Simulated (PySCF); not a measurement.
## Predicted spectroscopic data

Method: GFN2-xTB structure, PBE0/pcSseg-1 with gauge-including orbitals, in PySCF (one computed conformer, equivalent nuclei averaged, relativity neglected, gas phase).

Referencing at the same level of theory: TMS for ¹H (31.72 ppm), ¹³C (186.93 ppm). Splittings of carbon signals by F and P are missing where no couplings were computed. Where no couplings were computed, multiplicities follow the n + 1 count of equivalent neighbours, and m marks all less simple cases (inequivalent or close neighbours, rings, F or P nearby). Shifts are as computed. Against solution values, carbons near 30 ppm lie about +3 ppm off and those near 130 ppm about +5 ppm. Of 1211 compounds with measured shifts, 218 miss one by over three times the rms of a fit or turn the order of signals round; such compounds aren't used in these exercises.

Compound 1 (C$_{8}$H$_{12}$). ¹H NMR (600 MHz, computed): δ 6.14 (m, 1H), 6.01 (m, 1H), 5.97 (m, 1H), 2.61 (m, 1H), 2.13 (m, 1H), 1.90 (s, 3H), 1.74 (m, 1H), 0.91 (d, 3H). ¹³C{¹H} NMR (computed): δ 141.5, 136.4, 130.5, 125.3, 38.2, 31.4, 27.5, 19.1. Structure: SMILES CC1=CC=C[C@@H](C)C1.

Compound 2 (C$_{8}$H$_{12}$). ¹H NMR (600 MHz, computed): δ 5.96 (m, 2H), 2.87 (m, 4H), 1.67 (s, 6H). ¹³C{¹H} NMR (computed): δ 132.2, 130.7, 37.9, 21.0. Structure: 1,2-dimethyl-1,4-cyclohexadiene.

Compound 3 (C$_{5}$H$_{6}$F$_{2}$OSi). ¹H NMR (600 MHz, computed): δ 7.13 (d, 1H), 6.80 (m, 1H), 6.52 (m, 1H), 4.77 (m, 2H), 4.67 (m, 1H). ¹³C{¹H} NMR (computed): δ 171.4 (C), 154.4 (CH), 138.4 (CH), 122.4 (CH), 95.9 (CH). Structure: `FC(F)OC1=C[SiH2]C=C1`.

Time and hardware: 3 timed runs behind this (PBE0/pcSseg-1 NMR shielding; inputs of 15 to 20 atoms) took 32 to 39 s of wall time each, on one thread of Arm Neoverse V1 or Arm Neoverse V2. The hosts were shared, so the times are rough.
